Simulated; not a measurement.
Values are calculated unless marked as measured or tabulated.
Question: The mean radii <r> (bohr) of the occupied orbitals of an atom or ion are listed with their occupations. Code: a radial shooting solver on a logarithmic mesh with Libxc functionals. Model: Dirac Kohn-Sham, Slater X-alpha with alpha = 0.61, spin-unpolarised, spherical densities, point nucleus.

orbital      occ.      <r>
1s1/2           2  0.01387
2s1/2           2  0.05751
2p1/2           2  0.04665
2p3/2           4  0.05674
3s1/2           2   0.1498
3p1/2           2   0.1408
3p3/2           4   0.1590
3d3/2           4   0.1372
3d5/2           6   0.1426
4s1/2           2   0.3262
4p1/2           2   0.3248
4p3/2           4   0.3614
4d3/2           4   0.3587
4d5/2           6   0.3697
4f5/2           6   0.3607
4f7/2           8   0.3662
5s1/2           2   0.6835
5p1/2           2   0.7127
5p3/2           4   0.7931
5d3/2           4   0.8951
5d5/2           6   0.9241
6s1/2           2    1.517
6p1/2           2    1.705
6p3/2           4    1.953
7s1/2           2    4.255
6d3/2         0.4    3.398
6d5/2         0.6    3.681
5f5/2    0.857143    1.665
5f7/2     1.14286    1.765

Name the element and its charge. Open shells, if any, are shared by 2j + 1.

Answer: Z = 91, protactinium, charge 0: Pa in [Rn] 5f2 6d1 7s2. The 1s radius gives Z: for a bare nucleus <r> = (2 gamma + 1)/(2Z) with gamma = sqrt(1 - (Z/c)^2), 0.01371 bohr for Z = 91, and screening makes it slightly larger (0.01387 here). The occupations add up to 91, and the charge is Z minus that.

The run behind this needed 0.38 s of wall time on one thread (processor not recorded).
